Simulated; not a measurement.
Mt I, configuration [Rn] 5f14 6d7 7s2 (a chosen configuration; the ground configuration is not known).

Method: non-relativistic Kohn-Sham, BLYP, spin-polarised, spherical densities, point nucleus; open shells are filled with parallel spins first (spin-orbit coupling, left out, can overturn this in heavy ions); relativity is left out, which matters for an element this heavy; computed with a radial shooting solver on a logarithmic mesh with Libxc functionals.

Energy parts (eV):
total: -1044659.65
kinetic: 1044514.81
electron-nucleus: -2477139.81
Hartree: 403638.85
exchange-correlation: -15673.50

Orbitals (lengths in bohr, moments of r in powers of bohr; r(90%) holds 90 % of the orbital's charge):
| orbital | occ. | eigenvalue (eV) | r(90%) |
|---|---|---|---|
| 1s up | 1 | -142867.1 | 0.0246 |
| 1s down | 1 | -142867.1 | 0.0246 |
| 2s up | 1 | -25649.72 | 0.0881 |
| 2s down | 1 | -25649.60 | 0.0881 |
| 2p up | 3 | -24956.72 | 0.0781 |
| 2p down | 3 | -24956.63 | 0.0781 |
| 3s up | 1 | -6841.215 | 0.206 |
| 3s down | 1 | -6841.169 | 0.206 |
| 3p up | 3 | -6488.985 | 0.198 |
| 3p down | 3 | -6488.943 | 0.198 |
| 3d up | 5 | -5830.144 | 0.177 |
| 3d down | 5 | -5830.073 | 0.177 |
| 4s up | 1 | -1893.690 | 0.416 |
| 4s down | 1 | -1893.624 | 0.416 |
| 4p up | 3 | -1721.330 | 0.416 |
| 4p down | 3 | -1721.258 | 0.416 |
| 4d up | 5 | -1397.324 | 0.413 |
| 4d down | 5 | -1397.234 | 0.413 |
| 4f up | 7 | -941.1162 | 0.395 |
| 4f down | 7 | -941.0313 | 0.395 |
| 5s up | 1 | -446.7428 | 0.811 |
| 5s down | 1 | -446.5796 | 0.811 |
| 5p up | 3 | -372.4796 | 0.838 |
| 5p down | 3 | -372.3175 | 0.838 |
| 5d up | 5 | -238.0651 | 0.907 |
| 5d down | 5 | -237.8902 | 0.907 |
| 5f up | 7 | -68.6943 | 1.12 |
| 5f down | 7 | -68.3946 | 1.11 |
| 6s up | 1 | -67.9161 | 1.76 |
| 6s down | 1 | -66.6162 | 1.75 |
| 6p up | 3 | -44.6613 | 1.95 |
| 6p down | 3 | -43.2117 | 1.95 |
| 6d up | 5 | -9.7759 | 2.81 |
| 6d down | 2 | -8.2886 | 2.90 |
| 7s up | 1 | -4.7777 | 5.24 |
| 7s down | 1 | -4.3272 | 5.45 |

The highest occupied level is 7s down at -4.327 eV. Spin moment in Bohr magnetons: 3. Summed over all electrons, <r^2> = 93.35 bohr^2, which gives a Langevin (diamagnetic) susceptibility term of -73.9 x 10^-6 cm^3/mol.

The calculation behind this took 0.27 s of wall time on one thread (processor not recorded).
